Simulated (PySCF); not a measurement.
**Electron correlation in Os⁺ (osmium, charge +1)**

[Xe] 4f14 5d7, high-spin 4F determinant (an excited configuration). All numbers are calculated (PySCF 2.14, the spin-free X2C one-electron Hamiltonian (Gaussian nucleus), in x2c-TZVPPall (11s7p7d3f1g, 97 functions)). Frozen: [Xe] 4f14; 7 electrons correlated.

| level | correlation energy (mhartree) |
| --- | --- |
| CCSD | -146.96 |
| (T) | -6.68 |
| CCSD(T) | -153.64 |

Diagnostics: T1 = 0.0047, D1 = 0.0072, largest double amplitude 0.072.

Spin-orbit coupling, absent here, splits the open shell strongly.

Cost of the coupled-cluster step: roughly 4 core-seconds, for 7 correlated electrons.
